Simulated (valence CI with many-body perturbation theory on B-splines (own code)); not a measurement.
## E1 transitions of Pa LXXXIV

Method: valence CI with perturbative core correlation (CI+MBPT): six valence electrons over a frozen Dirac-Fock core [He], a basis of 9 s, 9 p, 8 d, 6 f, 3 g, 1 h functions for each j, with the one-electron correlation potential Σ1, the two-electron term Σ2, the three-electron term Σ3, Breit, model QED; selected CI, second order for the rest, scaled by the run's own slope (own B-spline code, finite nucleus).

The last digits are not significant, and no measured levels were compared; by estimate large intervals hold to a few tenths of a per cent, small ones and those within an open d or f shell to about a per cent. Among the levels kept, up to 1900 cm⁻¹ of a level comes from second order outside the variational space, and about a tenth of that is noise between levels of different J, which matters for small intervals.

Lines 201 to 229 of 229 in falling wavelength, among levels below 17676 eV, chosen from the strongest by gf and those to the six lowest levels. Wavelengths and rates use the calculated energies. Electric multipoles are in the length gauge with retardation, E1 and E2 with the static RPA response of the core. Weak lines are less certain than strong ones. Lines between different terms over intervals too small for the method are left out, as are lines whose strength nearly cancels. The highest levels of a list are the least certain.

Levels are named by their leading jj configuration (3d3/2^4 stands for four electrons in 3d with j = 3/2), which in mixed levels can hold well under half, so a name can repeat and another be missing. Letters in brackets count levels of one name in rising energy.

```tsv
λ vac (Å)	Upper	Lower	A (s⁻¹)	log gf	Branch %
0.8979	(2s 2p1/2^2 2p3/2^2 3p1/2) J=1 [a]	(2s^2 2p1/2 2p3/2^3) J=2	1.15e+11	-4.38	0.0
0.8979	(2s 2p1/2^2 2p3/2^2 3p1/2) J=1 [b]	(2s^2 2p1/2 2p3/2^3) J=2	7.80e+10	-4.55	0.0
0.8978	(2s 2p1/2^2 2p3/2^2 3p1/2) J=2 [b]	(2s^2 2p1/2 2p3/2^3) J=2	6.56e+11	-3.40	0.1
0.8968	(2s 2p1/2^2 2p3/2^2 3p1/2) J=1 [a]	(2s^2 2p1/2 2p3/2^3) J=1	3.66e+10	-4.88	0.0
0.8967	(2s 2p1/2^2 2p3/2^2 3p1/2) J=1 [b]	(2s^2 2p1/2 2p3/2^3) J=1	1.88e+11	-4.17	0.0
0.8967	(2s 2p1/2^2 2p3/2^2 3p1/2) J=0	(2s^2 2p1/2 2p3/2^3) J=1	1.48e+12	-3.75	1.6
0.8967	(2s 2p1/2^2 2p3/2^2 3p1/2) J=2 [b]	(2s^2 2p1/2 2p3/2^3) J=1	2.24e+11	-3.87	0.0
0.8636	(2s^2 2p1/2^2 2p3/2 3d3/2) J=1	(2s^2 2p1/2^2 2p3/2^2) J=0	3.48e+14	-0.93	35.1
0.8595	(2s^2 2p1/2^2 2p3/2 3d3/2) J=2	(2s^2 2p1/2^2 2p3/2^2) J=2	3.85e+14	-0.67	97.8
0.8590	(2s^2 2p1/2^2 2p3/2 3d3/2) J=3	(2s^2 2p1/2^2 2p3/2^2) J=2	1.32e+14	-0.99	93.8
0.8586	(2s^2 2p1/2^2 2p3/2 3d3/2) J=1	(2s^2 2p1/2^2 2p3/2^2) J=2	6.34e+14	-0.68	64.0
0.8467	(2s^2 2p1/2^2 2p3/2 3d5/2) J=1	(2s^2 2p1/2^2 2p3/2^2) J=0	3.39e+15	0.04	91.4
0.8440	(2s^2 2p1/2^2 2p3/2 3d5/2) J=2	(2s^2 2p1/2^2 2p3/2^2) J=2	2.44e+15	0.11	99.9
0.8430	(2s^2 2p1/2^2 2p3/2 3d5/2) J=3	(2s^2 2p1/2^2 2p3/2^2) J=2	5.49e+15	0.61	100.0
0.8419	(2s^2 2p1/2^2 2p3/2 3d5/2) J=1	(2s^2 2p1/2^2 2p3/2^2) J=2	3.17e+14	-0.99	8.6
0.7435	(2s^2 2p1/2 2p3/2^2 3s) J=1 [a]	(2s^2 2p1/2^2 2p3/2^2) J=0	2.07e+11	-4.29	0.0
0.7405	(2s^2 2p1/2 2p3/2^2 3s) J=2 [a]	(2s^2 2p1/2^2 2p3/2^2) J=2	5.76e+13	-1.63	32.7
0.7398	(2s^2 2p1/2 2p3/2^2 3s) J=1 [a]	(2s^2 2p1/2^2 2p3/2^2) J=2	1.22e+14	-1.52	15.2
0.7395	(2s^2 2p1/2 2p3/2^2 3s) J=1 [b]	(2s^2 2p1/2^2 2p3/2^2) J=0	1.19e+14	-1.53	25.9
0.7395	(2s^2 2p1/2 2p3/2^2 3s) J=3	(2s^2 2p1/2^2 2p3/2^2) J=2	1.16e+14	-1.18	50.5
0.7389	(2s^2 2p1/2 2p3/2^2 3s) J=2 [b]	(2s^2 2p1/2^2 2p3/2^2) J=2	6.23e+13	-1.59	8.4
0.7359	(2s^2 2p1/2 2p3/2^2 3s) J=1 [b]	(2s^2 2p1/2^2 2p3/2^2) J=2	2.38e+11	-4.24	0.1
0.7117	(2s 2p1/2^2 2p3/2^2 3p1/2) J=3	(2s^2 2p1/2^2 2p3/2^2) J=2	1.25e+15	-0.18	97.5
0.7117	(2s 2p1/2^2 2p3/2^2 3p1/2) J=2 [a]	(2s^2 2p1/2^2 2p3/2^2) J=2	5.08e+14	-0.71	94.6
0.7093	(2s 2p1/2^2 2p3/2^2 3p1/2) J=1 [a]	(2s^2 2p1/2^2 2p3/2^2) J=0	1.25e+15	-0.55	93.0
0.7093	(2s 2p1/2^2 2p3/2^2 3p1/2) J=1 [b]	(2s^2 2p1/2^2 2p3/2^2) J=0	2.17e+12	-3.31	0.2
0.7059	(2s 2p1/2^2 2p3/2^2 3p1/2) J=1 [a]	(2s^2 2p1/2^2 2p3/2^2) J=2	1.03e+12	-3.63	0.1
0.7059	(2s 2p1/2^2 2p3/2^2 3p1/2) J=1 [b]	(2s^2 2p1/2^2 2p3/2^2) J=2	1.27e+15	-0.55	88.0
0.7058	(2s 2p1/2^2 2p3/2^2 3p1/2) J=2 [b]	(2s^2 2p1/2^2 2p3/2^2) J=2	7.55e+14	-0.55	81.3
```

The calculation behind this took 7.2 min of wall time on one thread of Intel Xeon at 2.3 GHz. The host was shared, so the time is rough.
